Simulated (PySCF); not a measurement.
Species: In2P2 cluster started as a rhombus, charge 0, multiplicity 1, gas phase. Level: CAM-B3LYP-D3(BJ)/def2-SVP // PBE0-D3(BJ)/def2-SVP (PySCF). The multiplicity was assumed; other spin states weren't computed. def2 core potentials replace the inner electrons of In. 1 Ha = 27.2114 eV.

Relaxed geometry of the parent:
```xyz
4

In     2.5595    -0.0048     0.0102
P      0.0020     1.0351     0.0004
In    -2.5595     0.0049    -0.0102
P     -0.0020    -1.0351    -0.0004
```

| state (all at the geometry of the parent) | total energy (Ha) |
|---|---|
| parent, N electrons | -1062.78825 |
| N − 1 electrons | -1062.53104 |
| N + 1 electrons | -1062.82048 |

The lowest singlet excitation (Tamm–Dancoff, same level and geometry) is 1.45 eV; the HOMO lies at -6.37 eV against the vacuum level. Excitations are Tamm–Dancoff values on a coarser integration grid. The basis has no diffuse functions, so Rydberg states are missing or too high.

Work out the vertical ionisation energy, the vertical electron affinity and the fundamental gap. How much is the lowest singlet exciton bound, and how far is −ε(HOMO) from the ionisation energy?

IE = E(N − 1) − E(N) = 0.25721 Ha = 7.00 eV. EA = E(N) − E(N + 1) = 0.03223 Ha = 0.88 eV. Both are measured against an electron at rest far away. Fundamental gap IE − EA = 6.12 eV. The basis has no diffuse functions, which puts the anion too high, so the affinity is too small and the gap too large. Exciton binding = fundamental gap − S1 = 6.12 − 1.45 = 4.67 eV for the lone molecule; screening in a film lowers it. IE − (−ε(HOMO)) = 7.00 − 6.37 = 0.63 eV, which is zero for the exact functional.
